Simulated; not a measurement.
Ideal-gas functions of `Cl[SiH]1[SiH2][GeH2]1` at 800 K and 1 bar, from a frequency run at PBE0-D4/def2-TZVP.

Molar mass 169.28 g/mol, point group C1 (symmetry number 1), electronic degeneracy 1, moments of inertia 155.536, 428.715, 529.99 u Å². Harmonic wavenumbers (cm⁻¹, unscaled): 70, 105, 249, 271, 297, 330, 414, 425, 531, 581, 591, 609, 659, 746, 818, 887, 2149, 2173, 2216, 2226, 2245.

Use S(trans) = R[1.5 ln M + 2.5 ln T − 1.1517]; rotational temperatures θ = 24.2544 K / I; S(rot) = R[ln(√π/σ · √(T³/θAθBθC)) + 1.5]; for each mode x = 1.438777 ν̃/T, S = R[x/(eˣ − 1) − ln(1 − e⁻ˣ)] and H = RT x/(eˣ − 1); 1 cm⁻¹ = 0.0119627 kJ/mol; R = 8.31446 J/(mol·K).

Task: By hand: the entropy, in J/(mol·K).

Result: Translation 193.4. Rotation: θ = 0.1559, 0.0566, 0.0458 K, giving 133.1. Vibration, mode by mode: 25.55, 22.19, 15.06, 14.37, 13.63, 12.77, 10.96, 10.75, 9.01, 8.32, 8.19, 7.96, 7.37, 6.47, 5.82, 5.26, 0.86, 0.83, 0.78, 0.77, 0.75, in all 187.7. Electronic 0.0. Sum 514.2 J/(mol·K).

Task: By hand: H − E and G − E in kJ/mol, counted from the electronic energy.

Result: Zero-point energy ½ × 18592 × 0.0119627 = 111.2; thermal vibration 71.5; translation, rotation and pV give 4 RT = 26.6. H − E = 209.3 kJ/mol, and G − E = 209.3 − 800 × 514.2/1000 = -202.1 kJ/mol.

Vibration gives 37 % of the entropy, 47.7 J/(mol·K) of it from the modes under 150 cm⁻¹: soft modes count most, and the harmonic formula is weakest for them. The sum counts one conformer and one mirror image; others add a mixing term.

Wall-clock times of runs on this molecule (9 atoms): PBE0-D4/def2-TZVP relaxation, 78 s; PBE0-D4/def2-TZVP vibrational analysis, 3.8 min. They ran on 4 threads (processor not recorded). The program was a development build.
